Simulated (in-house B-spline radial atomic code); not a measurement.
Mt⁴⁺. Computed with a B-spline radial atomic code. Model: all-electron spherical atom, spin shells full or empty, radial basis limit, no spin-orbit coupling, Breit or QED, empty-state partial waves extrapolated as (l+1/2)^-4, RPA, G0W0 and static COHSEX of the highest shell as one setting changes (uncorrelated shells keep exact exchange).

Empty levels are discrete states of a finite basis, so the steps are uneven.

Without the two-electron picture change, core correlation of heavy ions comes too large.

Given: element Mt; charge 4; filled core Rn; hamiltonian one-electron scalar X2C; mean-field start Hartree-Fock; highest l of empty states 9; nuclear rms radius 6.0196 fm; lowest nl shells left uncorrelated 0; highest mean-field shell 6d up; box radius 11.96 bohr.

Shell: 5f 7 7, 6d 5 0 (electrons up and down).

```csv
highest empty level kept (hartree),RPA correlation energy (hartree),G0W0 level (eV),G0W0 minus most complete (meV),COHSEX level (eV),linearised minus solved G0W0 (meV)
8.33,-1.4541,-53.762,590.2,-54.781,0
16.67,?,?,?,?,?
29.17,-2.7343,-54.128,223.9,-55.666,-0.1
50,-3.7413,-54.231,120.7,-55.927,-0.1
83.33,-4.6219,-54.268,83.9,-56.039,-0.1
150,-5.4843,-54.295,56.8,-56.124,-0.2
250,-6.075,-54.314,37.7,-56.178,-0.2
500,-7.1669,-54.334,18.5,-56.236,-0.2
1000,?,?,?,?,?
2083.3,-8.6911,-54.349,3.4,-56.281,-0.2
5000,-9.1349,-54.351,1,-56.288,-0.2
16667,-9.5136,-54.352,0,-56.291,-0.2
```

Q: What follows for highest empty level kept = 1000?

A: RPA correlation energy -8.0281 hartree; G0W0 level -54.343 eV; G0W0 minus most complete 8.6 meV; COHSEX level -56.265 eV; linearised minus solved G0W0 -0.2 meV.

Q: What follows for highest empty level kept = 16.67?

A: RPA correlation energy -2.0899 hartree; G0W0 level -54.004 eV; G0W0 minus most complete 348.3 meV; COHSEX level -55.361 eV; linearised minus solved G0W0 0 meV.

Time and hardware: 11 timed runs behind this took 3.6 to 7 s of wall time each (median 5.3 s), on one thread of Intel Xeon Platinum 8375C (Ice Lake). The hosts were shared with other jobs, which can slow a run.
